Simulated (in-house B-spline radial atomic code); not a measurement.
One electron outside the [Rn] 5f14 core: the hassium ion Hs⁷⁺

Computed with an all-electron radial atomic-structure program (B-spline basis), no-pair Dirac-Coulomb Hamiltonian, finite nucleus. Rungs: frozen-core Dirac-Hartree-Fock (DHF); Brueckner orbitals from the second-order correlation potential; the same with the Coulomb interaction screened by the core and the hole-particle interaction summed; Breit and QED terms from differences of relaxed Dirac-Fock atoms, where computed. Partial waves beyond l = 6 are extrapolated. The tables show a selection of states; those near core-excited levels, with erratic corrections or far from their DHF start are never shown.

The lowest nd levels tend to come out too strongly bound in this method, by some 0.05 to 0.2 eV for each d electron where measurements exist, which shifts their lines and rates.

Command:
```bash
python run_mb.py task.json out
```
Settings (nuclear radius in fm, box in bohr, cutoff in hartree):
```
basis_form          2
Z                   108
core_configuration  [Rn] 5f14
rms_radius          5.96664
mass_number         269
speed_of_light      137.036
box_radius          42.9
lmax                6
intervals           66
virtual_cutoff      23328.0
```

Cost of the run: 4.9 min on 1 thread of Intel(R) Xeon(R) 6975P-C (shared host).

Removal energies (eV):

```
state      DHF  second order  screened  Breit + QED    final
6d3/2  90.4765       92.7758   92.3714       -0.027  92.3444
6d5/2  87.6689             ?         ?            ?        ?
7s1/2  80.8492             ?         ?            ?        ?
7p1/2    70.14       72.2927   71.6801       -0.133  71.5474
7p3/2  62.3726        63.868   63.4454      -0.0493  63.3961
```

Question: What does correlation do to 6d5/2?

Answer: It adds 1.836 eV to the removal energy in second order and 1.605 eV with screening; Breit and QED add 0.002 eV, for a final 89.2763 eV.

Question: What does correlation do to 7s1/2?

Answer: It adds 2.31 eV to the removal energy in second order and 1.643 eV with screening; Breit and QED add -0.168 eV, for a final 82.3247 eV.

Question: How does the lowest state compare with the NIST ionisation energy?

Answer: 6d3/2 is bound by 92.3 eV, without recoil; NIST lists 91.7 ± 0.5 eV (semi-empirical), a difference of +0.64 eV.

Electric-dipole lines from 6d3/2 (reduced matrix elements in atomic units, length form, static core polarisation, sign of DHF taken positive):

```
upper    DHF  + core polarisation  + Brueckner  λ (nm)   A (s⁻¹)
7p1/2  1.474                1.226        1.208  59.616  6.98e+09
```

Magnetic hyperfine constants per unit nuclear g factor (MHz, nucleus as a uniformly magnetised ball; they apply to isotopes with nuclear spin):

```csv
state,DHF,+ core polarisation,+ Brueckner
7s1/2,204600,224700,231000
7p1/2,64630,71230,76890
7p3/2,2443,3208,3452
```

Question: What is the static scalar polarisability of 6d3/2?

Answer: 2.86 bohr³: 2.188 from the core and 0.6725 from the valence electron, Pauli blocking included.
